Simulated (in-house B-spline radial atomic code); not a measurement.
**The californium ion Cf²⁺: [Rn] 5f10**

Method: Dirac-Kohn-Sham LC-wPBE, spherical fractional occupations, Fermi nucleus of rms radius 5.84348 fm. Calculated with a B-spline radial code for spherical atoms.

Z_r = [3n² - l(l+1)]/(2<r>); Z_e = n√(-2ε); the last column is Slater's effective charge. Values are occupation-weighted means over j. An effective charge above Z reflects the relativistic contraction of the inner shells.

```json
{"shell": "1s", "electrons": "2", "ε (eV)": "-135130", "<r> (bohr)": "0.0124", "Z_r": "120.94", "Z_e": "99.66", "Slater": "97.70"}
{"shell": "2s", "electrons": "2", "ε (eV)": "-25878", "<r> (bohr)": "0.05116", "Z_r": "117.27", "Z_e": "87.22", "Slater": "93.85"}
{"shell": "2p", "electrons": "6", "ε (eV)": "-21533", "<r> (bohr)": "0.04839", "Z_r": "103.32", "Z_e": "79.56", "Slater": "93.85"}
{"shell": "3s", "electrons": "2", "ε (eV)": "-6676.6", "<r> (bohr)": "0.1336", "Z_r": "101.04", "Z_e": "66.46", "Slater": "86.75"}
{"shell": "3p", "electrons": "6", "ε (eV)": "-5465.3", "<r> (bohr)": "0.1382", "Z_r": "90.46", "Z_e": "60.13", "Slater": "86.75"}
{"shell": "3d", "electrons": "10", "ε (eV)": "-4294.6", "<r> (bohr)": "0.1278", "Z_r": "82.15", "Z_e": "53.30", "Slater": "76.85"}
{"shell": "4s", "electrons": "2", "ε (eV)": "-1776.2", "<r> (bohr)": "0.2887", "Z_r": "83.13", "Z_e": "45.70", "Slater": "70.25"}
{"shell": "4p", "electrons": "6", "ε (eV)": "-1374.7", "<r> (bohr)": "0.3112", "Z_r": "73.91", "Z_e": "40.21", "Slater": "70.25"}
{"shell": "4d", "electrons": "10", "ε (eV)": "-942.22", "<r> (bohr)": "0.3248", "Z_r": "64.65", "Z_e": "33.29", "Slater": "58.85"}
{"shell": "4f", "electrons": "14", "ε (eV)": "-532.12", "<r> (bohr)": "0.3162", "Z_r": "56.93", "Z_e": "25.02", "Slater": "47.45"}
{"shell": "5s", "electrons": "2", "ε (eV)": "-419.2", "<r> (bohr)": "0.5905", "Z_r": "63.50", "Z_e": "27.75", "Slater": "40.35"}
{"shell": "5p", "electrons": "6", "ε (eV)": "-289.56", "<r> (bohr)": "0.6631", "Z_r": "55.04", "Z_e": "23.07", "Slater": "40.35"}
{"shell": "5d", "electrons": "10", "ε (eV)": "-145.84", "<r> (bohr)": "0.776", "Z_r": "44.46", "Z_e": "16.37", "Slater": "26.85"}
{"shell": "6s", "electrons": "2", "ε (eV)": "-75.962", "<r> (bohr)": "1.315", "Z_r": "41.08", "Z_e": "14.18", "Slater": "11.75"}
{"shell": "6p", "electrons": "6", "ε (eV)": "-44.411", "<r> (bohr)": "1.629", "Z_r": "32.54", "Z_e": "10.84", "Slater": "11.75"}
{"shell": "5f", "electrons": "10", "ε (eV)": "-20.021", "<r> (bohr)": "1.186", "Z_r": "26.56", "Z_e": "6.07", "Slater": "16.85"}
```

The least bound orbital is 5f7/2 at -19.32 eV, while the most diffuse is 6p3/2 (<r> = 1.716 bohr against 1.205 bohr): energy order and size order differ.

Spin-orbit splittings of the orbital energies (j = l + 1/2 above j = l - 1/2 when positive): 2p 5265 eV, 3p 1233 eV, 3d 240.6 eV, 4p 331.6 eV, 4d 59.53 eV, 4f 16.32 eV, 5p 84.01 eV, 5d 12.5 eV, 6p 13.4 eV, 5f 1.643 eV.

For the 1s electron the small component carries 14.8 % of the norm, the zero-frequency Breit interaction raises the level by 639.7 eV, self-energy by 455.8 eV, and vacuum polarisation lowers it by 125.3 eV.

The density falls to 0.001 bohr⁻³ at 3.592 bohr; Σ<r²> = 54.074 bohr² gives, by the non-relativistic formula and without the paramagnetism of open shells, a Langevin diamagnetic susceptibility of -42.83×10⁻⁶ cm³/mol.

Caution: exact exchange at fractional occupations of open shells leaves self-interaction of up to several eV.

Run time: the run behind this took 16 s (wall time) on one thread (processor not recorded).
